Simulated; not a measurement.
Values are calculated unless marked as measured or tabulated.
Ionisation of neutral curium, [Rn] 5f7 6d1 7s2, to Cm+, [Rn] 5f7 7s2, under several functionals. Scalar-relativistic Kohn-Sham, spin-unpolarised, spherical densities, finite nucleus; a radial shooting solver on a logarithmic mesh with Libxc functionals.

| functional | E(Cm) (hartree) | Exc (hartree) | IE (eV) | -e(HOMO) (eV) | <r> HOMO (bohr) | IE error (eV) |
|---|---|---|---|---|---|---|
| PBEsol | -31191.8541 | -502.3305 | 5.252 | 2.042 | 3.183 | -0.740 |
| RPBE | -31200.0345 | -510.4584 | 5.138 | 1.965 | 3.224 | -0.854 |
| exchange-only r2SCAN | -31196.7661 | -503.6737 | 4.146 | 1.094 | 3.299 | -1.846 |
| revPBE | -31199.8076 | -510.2304 | 5.149 | 1.967 | 3.213 | -0.844 |
| PBE | -31199.2370 | -509.6495 | 5.211 | 2.016 | 3.204 | -0.781 |
| exchange-only PBE | -31193.2074 | -503.5387 | 4.424 | 1.354 | 3.392 | -1.568 |

NIST Atomic Spectra Database: 5.992 eV (measured). Closest: PBEsol. The Delta-SCF values span 1.11 eV, the total energies 8.18 hartree. The highest occupied level is 6d. Spin polarisation and multiplet splitting are left out, so open shells lie too high by an amount that depends on their filling. Spin-orbit splitting is averaged out at the scalar-relativistic level.

Beside tabulated values, note that spin-unpolarised runs miss the spin-polarisation part of the exchange energy of open shells, and scalar-relativistic runs lack spin-orbit coupling.

Run times: 12 timed runs behind this took 0.16 to 0.18 s of wall time each (median 0.18 s), on one thread (processor not recorded).
